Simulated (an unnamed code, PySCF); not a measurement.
B(Cl)(OH)2(NH3) (BClH5NO2), SMILES N.ClB(O)O (of its parts, which are bonded in the computed structure), neutral, multiplicity 1. Atoms are numbered in the order given.

```xyz
10

B     -0.1389    -0.3972     0.0393
Cl    -0.0587     1.5030     0.2416
O      0.1117    -1.0432     1.2650
H      0.3079    -0.3985     1.9492
O     -1.2117    -0.8757    -0.7276
H     -1.9704    -1.0311    -0.1588
N      1.1376    -0.6611    -0.9741
H      1.3008    -1.6669    -1.0475
H      1.9786    -0.1990    -0.6294
H      0.9128    -0.2912    -1.8985
```
Charge 0, spin multiplicity 1.

Geometry optimised at PBE0-D3(BJ)/def2-SVP. Other conformers were not sampled.

Vertical ionisation energy (IE) and electron affinity (EA) in eV. Rows of orbital energies are one-electron estimates. Where ΔSCF, EOM or ADC give a negative EA the extra electron is unbound and the value depends on the basis.

| level | IE | EA |
|---|---|---|
| −ε(HOMO), −ε(LUMO), B3LYP/def2-TZVP (PySCF) | (withheld) | (withheld) |
| −ε(HOMO), −ε(LUMO), PBE/def2-TZVP (PySCF) | 6.20 | 0.73 |
| ΔSCF, CAM-B3LYP/def2-SVPD (unnamed code), final states of multiplicity 2 and 2 | 10.40 | -0.83 |
| ΔSCF, PBE/def2-SVPD (unnamed code), final states of multiplicity 2 and 2 | 9.62 | -0.60 |

**Question.** What belongs in the gaps? (The exact figures need the calculation; the answer reports its results.)

**Answer.** 
- −ε(HOMO), −ε(LUMO), B3LYP/def2-TZVP (PySCF), IE: 7.46
- −ε(HOMO), −ε(LUMO), B3LYP/def2-TZVP (PySCF), EA: 0.28

**Question.** What vertical singlet–triplet gap does ΔSCF give with CAM-B3LYP/def2-SVPD (unnamed code) and with PBE/def2-SVPD (unnamed code)? (The exact figures need the calculation; the answer reports its results.)

**Answer.** 7.08 and 5.99 eV (triplet above singlet where positive).
